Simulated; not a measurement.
`FC#C[TeH]` + `N[AsH2]` → `N[AsH][TeH]` + `C#CF` at 700 K and 1 bar (ligand exchange at a Te–C bond).

Program: an electronic-structure code. Geometries: PBE0-D4/def2-TZVP. ΔE: electronic, gas phase. CCSD(T)/CBS adds triple-zeta CCSD(T) − MP2 to the extrapolated MP2 energy (def2 sets, frozen cores). This one scheme is used for every species. Elements past krypton have def2 core potentials. For As, Te outer-core shells are correlated without core-valence functions, which leaves a few kJ/mol of doubt a bond. Scalar relativity is left out up to krypton. Each species was taken in one conformer, which may not be the lowest.

```json
{"species": "`FC#C[TeH]`", "CCSD(T)/CBS energy (Eh)": "-444.10206", "H − E (kJ/mol)": "96.3", "S (J/(mol·K))": "380.5"}
{"species": "`N[AsH2]`", "CCSD(T)/CBS energy (Eh)": "-2292.09958", "H − E (kJ/mol)": "152.3", "S (J/(mol·K))": "328.9"}
{"species": "`N[AsH][TeH]`", "CCSD(T)/CBS energy (Eh)": "-2559.85306", "H − E (kJ/mol)": "168.3", "S (J/(mol·K))": "420.4"}
{"species": "`C#CF`", "CCSD(T)/CBS energy (Eh)": "-176.38388", "H − E (kJ/mol)": "89.3", "S (J/(mol·K))": "279.4"}
```

H − E and S are ideal-gas, rigid-rotor, harmonic terms from PBE0-D4/def2-TZVP, for one conformer and one mirror image of each species. 1 Eh = 2625.50 kJ/mol, R = 8.31446 J/(mol·K).

Task: By hand: ΔE, ΔH, ΔS and ΔG.

Result: ΔE = (-2559.85306) + (-176.38388) − (-444.10206) − (-2292.09958) = -0.03530 Eh = -92.7 kJ/mol. Δ(H − E) = 168.3 + 89.3 − 96.3 − 152.3 = 9.0, so ΔH = -83.7 kJ/mol. ΔS = 420.4 + 279.4 − 380.5 − 328.9 = -9.6 J/(mol·K). ΔG = -83.7 − 700 × (-9.6)/1000 = -77.0 kJ/mol.

Task: By hand: the equilibrium constant, and the temperature at which ΔG would vanish if ΔH and ΔS stayed fixed.

Result: log₁₀ K = −ΔG/(RT ln 10) = 5.7. ΔG = 0 at ΔH/ΔS = 8719 K, far beyond where these terms or the molecules hold.

The number of gas molecules stays the same, so ΔS is small and ΔH decides. A doubt of 5 kJ/mol in ΔE shifts log₁₀ K by 0.4 here. Other conformers and mirror images would add mixing entropy, several J/(mol·K) or more a flexible species. These are equilibria of isolated gas molecules and say nothing of rates. Largest T1 diagnostic: 0.013 (customary marks: 0.02 for closed shells, 0.045 for open ones).

Wall times of runs on species here (4 to 7 atoms): PBE0-D4/def2-TZVP relaxation (4 runs), 7 to 47 s each; PBE0-D4/def2-TZVP vibrational analysis (4 runs), 20 s to 2.2 min each. They ran on 2 threads of various AMD EPYC, Arm Neoverse and Intel Xeon processors. The hosts were shared, so the times are rough. The program was a development build.
